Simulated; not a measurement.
Reactions of disiloxane, H$_{6}$OSi$_{2}$.

Gas-phase electronic energies from the program, PBE0-D4/def2-TZVP geometries. CCSD(T)/CBS adds triple-zeta CCSD(T) − MP2 to the extrapolated MP2 energy (def2 sets, frozen cores). This one scheme is used for every species, atoms too. DFT in def2-TZVPP. B3LYP here is the variant with VWN-RPA as its local correlation; programs differ in this. Open shells (•) are unrestricted, without spin–orbit coupling. Spin–orbit coupling would lower the free atoms: a little for Cl. def2 core potentials past Kr. Bonds to Br, Ga, Ge, Hf, Te are less sure, by a few kJ/mol each and by 10 to 20 or more in all where they break to atoms, as the def2 sets lack core-valence functions. Scalar relativity is left out up to krypton. Each species was taken in one conformer, which may not be the lowest.

```json
{"reaction": "`[SiH3]O[SiH3]` + `BC=C` → `C=C[SiH2]O[SiH3]` + BH₃", "CCSD(T)/CBS(def2) (kJ/mol)": "?"}
{"reaction": "`[SiH3]O[SiH3]` + `C[O][Hf]([NH2])([OH])[OH]` → `C[O][Hf]([NH2])([OH])[O][SiH3]` + `O[SiH3]`", "CCSD(T)/CBS(def2) (kJ/mol)": "-15"}
{"reaction": "`[SiH3]O[SiH3]` + Cl• → `[SiH2]O[SiH3]`• + HCl", "CCSD(T)/CBS(def2) (kJ/mol)": "-37"}
{"reaction": "`[SiH3]O[SiH3]` + H₂Te → `[SiH3][TeH]` + `O[SiH3]`", "CCSD(T)/CBS(def2) (kJ/mol)": "44"}
{"reaction": "`[SiH3]O[SiH3]` + `OC1[SiH2]S1` → `[SiH3]OC1[SiH2]S1` + `O[SiH3]`", "CCSD(T)/CBS(def2) (kJ/mol)": "24"}
{"reaction": "`[SiH3]O[SiH3]` + `[OH][Ga]([OH])[Br]` → `[OH][Ga]([Br])[O][SiH3]` + `O[SiH3]`", "CCSD(T)/CBS(def2) (kJ/mol)": "5"}
{"reaction": "`[SiH3]O[SiH3]` + `B[SiH](O)[SiH3]` → `B[SiH]([SiH3])O[SiH3]` + `O[SiH3]`", "CCSD(T)/CBS(def2) (kJ/mol)": "0"}
{"reaction": "`[SiH3]O[SiH3]` + `[NH2][GeH3]` → `[SiH3][NH][GeH3]` + `O[SiH3]`", "CCSD(T)/CBS(def2) (kJ/mol)": "49"}
{"reaction": "`[SiH3]O[SiH3]` + `OBCl` → `OB([SiH3])Cl` + `O[SiH3]`", "CCSD(T)/CBS(def2) (kJ/mol)": "?"}
{"reaction": "`[SiH3]O[SiH3]` + `[NH2][GaH][OH]` → `[NH2][GaH][O][SiH3]` + `O[SiH3]`", "CCSD(T)/CBS(def2) (kJ/mol)": "?"}
```

(1) Fill in the missing values. (Best estimate.)

Largest T1 diagnostic: 0.015, for `C[O][Hf]([NH2])([OH])[OH]`.

Results:

(1) Computed: `[SiH3]O[SiH3]` + `BC=C` → `C=C[SiH2]O[SiH3]` + BH₃: +22.3 kJ/mol; `[SiH3]O[SiH3]` + `OBCl` → `OB([SiH3])Cl` + `O[SiH3]`: +123.4 kJ/mol; `[SiH3]O[SiH3]` + `[NH2][GaH][OH]` → `[NH2][GaH][O][SiH3]` + `O[SiH3]`: -0.9 kJ/mol.

Wall-clock times of runs on species here (2 to 16 atoms): PBE0-D4/def2-TZVPP single point (23 runs), 0.2 to 8.5 s each on 2 to 4 threads, plus one NVIDIA H100 GPU for 2 of the runs; PBE0-D4/def2-TZVP relaxation (23 runs), 0.65 s to 2.1 min each on 2 to 4 threads, plus one NVIDIA H100 GPU for 3 of the runs; CCSD(T)/def2-TZVPP single point (23 runs), 0.25 s to 11 min each on 2 to 4 threads, plus one NVIDIA H100 GPU for 3 of the runs; PBE0-D4/def2-TZVP vibrational analysis (21 runs), 1.5 s to 3.6 min each on 2 to 4 threads, plus one NVIDIA H100 GPU for 3 of the runs. They ran on various AMD EPYC, Arm Neoverse and Intel Xeon processors (where recorded). Some hosts and some GPUs were shared with other jobs. The program was a development build.
